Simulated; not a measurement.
Reactions of `ClC[SiH2][SeH]`.

Gas-phase electronic energies from the program, PBE0-D4/def2-TZVP geometries. CCSD(T)/CBS adds triple-zeta CCSD(T) − MP2 to the extrapolated MP2 energy (def2 sets, frozen cores). This one scheme is used for every species. DFT in def2-TZVPP. For Br, Ge, Se outer-core shells are correlated without core-valence functions, which leaves a few kJ/mol of doubt a bond. Scalar relativity is left out up to krypton. Each species was taken in one conformer, which may not be the lowest.

```tsv
reaction	ωB97M-V (kJ/mol)	CCSD/CBS(def2) (kJ/mol)	r2SCAN-D4 (kJ/mol)	B2PLYP (kJ/mol)	CCSD(T)/CBS(def2) (kJ/mol)
`ClC[SiH2][SeH]` + NH₃ → `N[SiH2][SeH]` + `CCl`	-59	-59	-59	-63	-57
`ClC[SiH2][SeH]` + `B[CH2][GeH2][Cl]` → `B[CH2][GeH2][SeH]` + `ClC[SiH2]Cl`	-19	-19	-18	-18	-19
`ClC[SiH2][SeH]` + HCl → `ClC[SiH2]Cl` + H₂Se	-38	-34	-35	-37	-32
`ClC[SiH2][SeH]` + `C=[C]([GeH3])Br` → `C=[C]([GeH3])[SeH]` + `ClC[SiH2]Br`	-40	-41	-38	-39	-41
```

Largest T1 diagnostic: 0.011, for `C=[C]([GeH3])[SeH]`.

Wall times of runs on species here: CCSD(T)/def2-TZVPP single point (12 runs), 0.25 s to 4.7 min each. They ran on 2 to 4 threads of various AMD EPYC, Arm Neoverse and Intel Xeon processors (where recorded). Some shared hosts; development build.
